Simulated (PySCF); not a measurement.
C7H11O (doublet state).
Cartesian coordinates in Å at the GFN2-xTB level; atoms count from 1:
```xyz
19
C7H11O angstrom
C      2.912    0.255   -0.131
C      1.528    0.064    0.468
O      0.581    0.140   -0.584
C     -0.738   -0.020   -0.187
C     -1.903    0.031   -1.185
C     -2.444   -0.212    0.230
C     -1.361   -1.269    0.480
C     -1.529    0.885    0.787
H      3.664    0.203    0.651
H      3.105   -0.518   -0.869
H      2.971    1.222   -0.623
H      1.320    0.846    1.212
H      1.456   -0.915    0.963
H     -1.973   -0.785   -1.894
H     -2.112    0.992   -1.641
H     -1.093   -1.467    1.513
H     -1.401   -2.175   -0.115
H     -1.720    1.904    0.466
H     -1.272    0.827    1.840
```

The hyperfine couplings belong to this conformer and change with its torsions.

As a line formula: `CCOC12C[C](C1)C2` [radical].

Computed, not measured: UKS B3LYP, pcH-1 on C H O, non-relativistic, mean-field spin-orbit, GIAO in PySCF. Geometry: GFN2-xTB, one conformer, isolated molecule. The geometry wasn't refined by DFT: couplings that depend on bond lengths, twists or pyramidal angles can differ widely from those at the functional's own minimum. Stability of the SCF solution: not tested.

Q: Give the isotropic g value and a_iso(13C) at C6.

A: g_iso = 2.00230 and a = +384.79 MHz, or +13.730 mT (Mulliken spin population +0.83). 13C makes up about 1.07 % of the natural element, so this concerns labelled samples or satellites.

Q: Take this nucleus alone (I = 1/2, g_N = 1.4048) with S = 1/2. Where do its 2 lines fall at 9.474 GHz to first order, to second order and exactly?

A: First order: B = B0 − a·mI with B0 = 338.058 mT. Second order subtracts a²[I(I+1) − mI²]/(2B0). The exact fields come from the Breit–Rabi levels of H = g μB B Sz − g_N μN B Iz + a S·I.

| mI | first order (mT) | second order (mT) | exact (mT) | exact − first order |
| --- | --- | --- | --- | --- |
| −1/2 | 344.924 | 344.784 | 344.787 | -0.137 |
| +1/2 | 331.193 | 331.054 | 331.051 | -0.142 |

Q: Someone takes the midpoint and the distance of the outer exact lines at face value. What g and a result?

A: Their midpoint, 337.919 mT, gives an apparent g of 2.00313 (true 2.00230), and their distance over 2I an apparent |a| of 13.736 mT (true 13.730).

Q: What levels remain at zero field?

A: F = I ± 1/2 = 1 and 0, at a·I/2 = +96.2 MHz and −a(I+1)/2 = -288.6 MHz, that is |a|(I + 1/2) = 384.8 MHz apart; F = 0 lies lower.

Other couplings of abundant isotopes, left aside here: 3 × 1H 2 MHz.

Nuclei that the bonding pattern makes equivalent are averaged, as if the motion that swaps them (rotation, inversion, ring flip) were fast.

Timing: the PySCF run behind this (19 atoms in its input) took 80 s on one thread of Arm Neoverse V2, with a peak memory of 1 GiB. The host was shared with other jobs, which can slow a run.
